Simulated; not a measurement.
The numbers below are computed, except where a source is named.
Species: Lr II. Configuration: [Rn] 5f14 7s2.

Level of theory: scalar-relativistic Kohn-Sham, PBE, spin-polarised, spherical densities, point nucleus (a radial shooting solver on a logarithmic mesh with Libxc functionals).

Energy parts (hartree):
part                       energy
total                 -37549.0725
kinetic                47051.4418
electron-nucleus      -97709.5711
Hartree                13691.6147
exchange-correlation    -582.5578

Orbitals (lengths in bohr, moments of r in powers of bohr; r(90%) holds 90 % of the orbital's charge):
orbital  occ.  eigenvalue (hartree)  r(90%)       <r^4>
1s          2             -5672.588  0.0214   1.031e-07
2s          2             -1110.122  0.0751  0.00001329
2p          6             -875.9088  0.0761  0.00001404
3s          2             -290.1458   0.182   0.0004691
3p          6             -226.8460   0.196   0.0006260
3d         10             -182.0797   0.186   0.0004932
4s          2             -78.78848   0.379    0.008988
4p          6             -58.25974   0.420     0.01350
4d         10             -41.19553   0.444     0.01650
4f         14             -24.27611   0.443     0.01620
5s          2             -18.65680   0.752      0.1419
5p          6             -12.02735   0.866      0.2482
5d         10              -6.10030    1.02      0.4693
6s          2              -2.90619    1.66       3.373
6p          6              -1.38665    2.18       9.883
5f         14              -0.72458    1.57       3.044
7s          2              -0.42159    4.60       192.4

The highest occupied level is 7s at -11.472 eV. Summed over all electrons, <r^2> = 69.90 bohr^2, which gives a Langevin (diamagnetic) susceptibility term of -55.4 x 10^-6 cm^3/mol. The density falls to 0.001 e/bohr^3 at r = 4.55 bohr.

Cost: the calculation behind this took 0.44 s of wall time on one thread (processor not recorded).
